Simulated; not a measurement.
Reaction (formal exchange of groups at the Sn–Cl bond): `[Cl][SnH2][Br]` + `C=C1C=C1O` → `[OH][SnH2][Br]` + `C=C1C=C1Cl`

Isolated molecules relaxed with PBE0-D4/def2-TZVP; ΔE leaves out vibrations. CCSD(T)/CBS is the MP2 limit (def2-TZVPP, def2-QZVPP) plus CCSD(T) − MP2 in def2-TZVPP, frozen cores. DFT in def2-TZVPP. B3LYP here is the variant with VWN-RPA as its local correlation; programs differ in this. def2 core potentials past Kr. For Br, Sn outer-core shells are correlated without core-valence functions, which leaves a few kJ/mol of doubt a bond. Scalar relativity is left out up to krypton. Each species was taken in one conformer, which may not be the lowest.

Task: Is it downhill or uphill in electronic energy at CCSD(T)/CBS, and by how much? (An estimate is asked.)

Result: the program gave: Uphill: ΔE = +71.1 kJ/mol.

Task: What do these levels give: revPBE-D4, BLYP-D4, B3LYP-D4, r2SCAN0-D4, ωB97M-V, r2SCAN, r2SCANh, BHLYP, RPA@PBE/def2-TZVPP, MP2/def2-TZVPP, CCSD(T)/def2-TZVPP, SCS-MP2/def2-QZVPP? (Best estimate.)

Result: Computed: revPBE-D4 73.3, BLYP-D4 70.4, B3LYP-D4 78.1, r2SCAN0-D4 85.8, ωB97M-V 80.1, r2SCAN 79.4, r2SCANh 82.1, BHLYP 86.5, RPA@PBE/def2-TZVPP 66.7, MP2/def2-TZVPP 66.7, CCSD(T)/def2-TZVPP 70.5, SCS-MP2/def2-QZVPP 66.9 kJ/mol.

Largest T1 diagnostic among the species: 0.013.

From r2SCAN to r2SCAN0 (25 % exact exchange), in def2-TZVPP and without D4, ΔE moves by +6.5 kJ/mol. At CCSD(T), def2-SVP lies +19.3 kJ/mol from the extrapolated value and def2-TZVPP −0.6 kJ/mol. Leaving LDA and LC-ωPBE aside and taking each functional with its dispersion term where it has one, the values, not all of them listed here, spread over 16.5 kJ/mol, from BLYP-D4 to BHLYP-D4. LDA lies +6.9 kJ/mol from PBE without D4.

Wall-clock times of runs on species here (5 to 9 atoms): BLYP-D4/def2-TZVPP single point (4 runs), 2 to 4.3 s each; PBE-D4/def2-TZVPP single point (4 runs), 2.6 to 4.4 s each; CCSD(T)/def2-SVP single point (4 runs), 3.8 to 6 s each; r2SCAN0-D4/def2-TZVPP single point (4 runs), 4.5 to 12 s each; MP2/def2-QZVPP single point (4 runs), 17 to 26 s each; PBE0-D4/def2-TZVP vibrational analysis (4 runs), 1.7 to 2.4 min each. They ran on 2 threads of Arm Neoverse V1 or Arm Neoverse V2 (where recorded). Some hosts were shared, so the times are rough. The program was a development build.
